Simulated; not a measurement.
Values are calculated unless marked as measured or tabulated.
Valence configurations of neutral neptunium (all share [Rn]). Level of theory: scalar-relativistic Kohn-Sham, LDA (Slater exchange, Perdew-Wang correlation), spin-polarised, spherical densities, finite nucleus; open shells are filled with parallel spins first (spin-orbit coupling, left out, can overturn this in heavy ions); Fermi nuclear charge, rms radius 5.7436 fm (a radial shooting solver on a logarithmic mesh with Libxc functionals). Energies are relative to 5f4 6d1 7s2; eigenvalues in eV for spin up.

valence              E (eV)  moment (Bohr magnetons)    e(5f)   e(6d)   e(7p)   e(7s)
5f5 7s2              -1.424                        5   -2.269       -       -  -4.141
5f4.5 6d1 7s1.5      -0.232                        6   -3.271  -2.184       -  -4.401
5f4 6d1 7s2           0.000                        5   -5.184  -2.776       -  -4.694
5f4 6d0.5 7s2 7p0.5   0.826                        5   -6.427  -3.627  -1.782  -5.350
5f4 6d2 7s1           1.020                        7   -4.217  -2.396       -  -4.549
5f4 7s2 7p1           1.853                        5   -7.680       -  -2.201  -5.975
5f3.5 6d1 7s1.5 7p1   3.972                        6   -8.673  -4.707  -2.245  -6.131
5f4 6d2 7p1           4.358                        7   -5.571  -3.443  -1.971       -
5f3 6d1 7s2 7p1       6.251                        5  -10.981  -5.479  -2.346  -6.474
5f3 6d1 7s1.5 7p1.5   7.826                        6  -11.596  -6.045  -2.699  -6.970

NIST lists [Rn] 5f4 6d1 7s2 as the ground configuration; this level of theory puts 5f5 7s2 lower, by 1.424 eV. The energies are those of spherical high-spin densities, not of single terms.

Timing: 10 timed runs behind this took 0.41 to 0.45 s of wall time each (median 0.43 s), on one thread (processor not recorded).
